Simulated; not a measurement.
Ideal-gas functions of CHBClNO (`O=C=NBCl`) at 298.15 K and 1 bar, from a frequency run at PBE0-D4/def2-TZVP.

Molar mass 89.29 g/mol, point group Cs (symmetry number 1), electronic degeneracy 1, moments of inertia 33.666, 270.819, 304.485 u Å². Harmonic wavenumbers (cm⁻¹, unscaled): 59, 144, 384, 631, 654, 779, 829, 949, 1150, 1602, 2408, 2693.

Use S(trans) = R[1.5 ln M + 2.5 ln T − 1.1517]; rotational temperatures θ = 24.2544 K / I; S(rot) = R[ln(√π/σ · √(T³/θAθBθC)) + 1.5]; for each mode x = 1.438777 ν̃/T, S = R[x/(eˣ − 1) − ln(1 − e⁻ˣ)] and H = RT x/(eˣ − 1); 1 cm⁻¹ = 0.0119627 kJ/mol; R = 8.31446 J/(mol·K).

Q: By hand: the entropy, in J/(mol·K).

A: Translation 164.9. Rotation: θ = 0.7204, 0.0896, 0.0797 K, giving 110.2. Vibration, mode by mode: 18.79, 11.51, 4.28, 1.67, 1.53, 0.94, 0.77, 0.48, 0.21, 0.03, 0.00, 0.00, in all 40.2. Electronic 0.0. Sum 315.3 J/(mol·K).

Q: By hand: H − E and G − E in kJ/mol, counted from the electronic energy.

A: Zero-point energy ½ × 12282 × 0.0119627 = 73.5; thermal vibration 6.0; translation, rotation and pV give 4 RT = 9.9. H − E = 89.4 kJ/mol, and G − E = 89.4 − 298.15 × 315.3/1000 = -4.6 kJ/mol.

Vibration gives 13 % of the entropy, 30.3 J/(mol·K) of it from the modes under 150 cm⁻¹: soft modes count most, and the harmonic formula is weakest for them. The sum counts one conformer and one mirror image; others add a mixing term.

Wall times of runs on this molecule (6 atoms): PBE0-D4/def2-TZVP relaxation, 31 s; PBE0-D4/def2-TZVP vibrational analysis, 47 s. They ran on 2 threads (processor not recorded). The program was a development build.
